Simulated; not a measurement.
```yaml
crystal:
  periodic: [false, false, false]
  atoms:
    - {symbol: C, position_ang: [0.254654, 1.677132, -1.299172]}
    - {symbol: S, position_ang: [1.448162, 0.640396, -0.394244]}
    - {symbol: Cu, position_ang: [0.250963, -0.769520, 0.623265]}
    - {symbol: O, position_ang: [-0.777227, -2.137302, 1.621684]}
    - {symbol: H, position_ang: [-0.319938, 1.099493, -2.023623]}
    - {symbol: H, position_ang: [-0.431275, 2.191701, -0.625874]}
    - {symbol: H, position_ang: [0.828872, 2.430374, -1.841940]}
    - {symbol: H, position_ang: [-0.672254, -2.088656, 2.577338]}
    - {symbol: H, position_ang: [-0.581966, -3.043608, 1.362555]}
basis:
  gaussian: {orbitals: x2c-TZVPPall}
hamiltonian: {xc: {name: HF}}
correlation: {active_space: {window: {electrons: 6, orbitals: 2}}}
scf: {lower_state_search: light}
output: {forces: true}
```

```sh
$ dft run in.yaml --threads 4 --pin off --events-out ev --progress --plain --max-ram 10444MiB
```

It prints (some lines left out):

```
Functional definition: HF
1485 factors; integrals over basis functions are off by at most 6.5e-4 eV
mean field evaluation 1: about -58976.5858 eV, gradient 6.9e1 eV
mean field evaluation 2: about -58976.8347 eV, gradient 6.9e1 eV
mean field evaluation 4: about -58982.3476 eV, gradient 7.8e0 eV
mean field evaluation 8: about -58982.5229 eV, gradient 8.7e-1 eV
mean field evaluation 16: about -58982.5291 eV, gradient 1.6e-6 eV
mean field -58982.52909384 eV, -2167.5679644045 hartree, gradient 2.0e-6 eV, S^2 0.000000; 0 other end points of the search recorded, 0 dependent functions left out
reference -58982.52909384 eV, -2167.5679644045 hartree; 32, 32 occupied and 206, 206 virtual orbitals, 1485 factors
Error: 6 electrons in 2 orbitals form no window around the highest filled level of the reference
```

**Question.** Something in this input is off. What?

**Answer.** The active space doesn't fit the electrons. The run stopped with an error.

The run that failed lasted 2.4 s of wall time on 4 threads of Arm Neoverse V2. The host was shared, so the time is rough. The program was a development build.
